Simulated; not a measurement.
Results of a calculation; reference values are marked as such.
Species: Pu39+. Configuration: [Kr] 4d10 4f9. Level of theory: scalar-relativistic Kohn-Sham, LB94 model potential, spin-polarised, spherical densities, finite nucleus; open shells are filled with parallel spins first (spin-orbit coupling, left out, can overturn this in heavy ions); Fermi nuclear charge, rms radius 5.8948 fm (a radial shooting solver on a logarithmic mesh with Libxc functionals).

Normalised radial functions P(r) = r R(r), r in bohr:

r,4s down
0.001308,0.3786
0.001487,0.4067
0.00169,0.4354
0.001921,0.4643
0.002183,0.4930
0.002481,0.5208
0.00282,0.5467
0.003205,0.5699
0.003642,0.5891
0.00414,0.6027
0.004705,0.6091
0.005348,0.6063
0.006078,0.5920
0.006908,0.5639
0.007851,0.5197
0.008923,0.4570
0.01014,0.3740
0.01153,0.2693
0.0131,0.1429
0.01489,-0.0038
0.01692,-0.1672
0.01923,-0.3409
0.02186,-0.5152
0.02484,-0.6771
0.02824,-0.8101
0.03209,-0.8950
0.03648,-0.9122
0.04146,-0.8435
0.04712,-0.6768
0.05355,-0.4104
0.06086,-0.0581
0.06917,0.3478
0.07862,0.7550
0.08936,1.0958
0.1016,1.2961
0.1154,1.2910
0.1312,1.0424
0.1491,0.5570
0.1695,-0.1054
0.1926,-0.8359
0.2189,-1.4999
0.2488,-1.9728
0.2828,-2.1757
0.3214,-2.0970
0.3653,-1.7933
0.4151,-1.3655
0.4718,-0.9227
0.5363,-0.5489
0.6095,-0.2842
0.6927,-0.1261
0.7873,-0.0471
0.8948,-0.0145
1.017,-0.0036
1.156,-0.0007
1.314,-0.0001
1.493,0.0000
1.697,0.0000

4s down: eigenvalue -2877.6 eV, 3 radial nodes at r = 0.0148, 0.0620, 0.166 bohr, <r> = 0.302 bohr, 90 % of the charge inside 0.430 bohr.

Time and hardware: the run behind this needed 0.46 s of wall time on one thread (processor not recorded).
